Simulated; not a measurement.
The gradient vanishes at this geometry of BH4.

```xyz
5

B     -0.0805    -0.1122     0.0736
H      0.9712     0.5993     0.2427
H      0.4880     0.6714    -0.7655
H     -1.0514     0.3606     0.5733
H      0.1585    -1.2610    -0.1240
```
Charge 0, spin multiplicity 2.

**Question.** Is this stationary point a minimum or a saddle point for PBE0/6-31G*, unrestricted? Give the evidence from the Hessian.

**Answer.** Minimum. Modes (cm⁻¹): 660, 753, 966, 1070, 1315, 2055, 2163, 2675, 2793. At this point <S²> = 0.75.
